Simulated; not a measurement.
Reaction (ligand exchange at a Ge–C bond): `N[SiH2][CH2][GeH3]` + NH₃ → `[NH2][GeH3]` + `C[SiH2]N`

Calculated with an electronic-structure code (gas phase, PBE0-D4/def2-TZVP geometries, no zero-point term in ΔE). CBS: MP2 limit from def2 TZ/QZ plus the TZ coupled-cluster correction, frozen cores. This one scheme is used for every species. Functionals use def2-TZVPP. B3LYP here is the variant with VWN-RPA as its local correlation; programs differ in this. For Ge outer-core shells are correlated without core-valence functions, which leaves a few kJ/mol of doubt a bond. Scalar relativity is left out up to krypton. One conformer a species, not always the lowest.

Is it downhill or uphill in electronic energy at CCSD(T)/CBS, and by how much? (An estimate is asked.)

The calculation gave: Nearly level: ΔE = 0.00 eV.

What do these levels give: r2SCAN-D4, B3LYP-D4, r2SCAN, PBE0, B3LYP, CCSD/CBS(def2)? (Best estimate.)

Computed: r2SCAN-D4 -0.05, B3LYP-D4 -0.06, r2SCAN -0.07, PBE0 -0.06, B3LYP -0.14, CCSD/CBS(def2) -0.02 eV.

Largest T1 diagnostic among the species: 0.011.

In def2-TZVPP, CCSD(T) changes the Hartree–Fock value by +0.18 eV (the triples alone add +0.02 eV) and MP2 changes it by +0.19 eV. The D4 term adds +0.09 eV with B3LYP and +0.05 eV with PBE0; it sums over pairs of atoms, weighted by their polarisabilities, and B3LYP, whose exchange is more repulsive, gets the larger term.

Wall-clock times of runs on species here (4 to 13 atoms): PBE0-D4/def2-TZVPP single point (4 runs), 0.46 to 3.4 s each on 2 to 4 threads; PBE0-D4/def2-TZVP vibrational analysis (3 runs), 7.5 to 96 s each on 2 threads. They ran on AMD EPYC 7R13 or Arm Neoverse V2 (where recorded). Some hosts were shared, so the times are rough. The program was a development build.
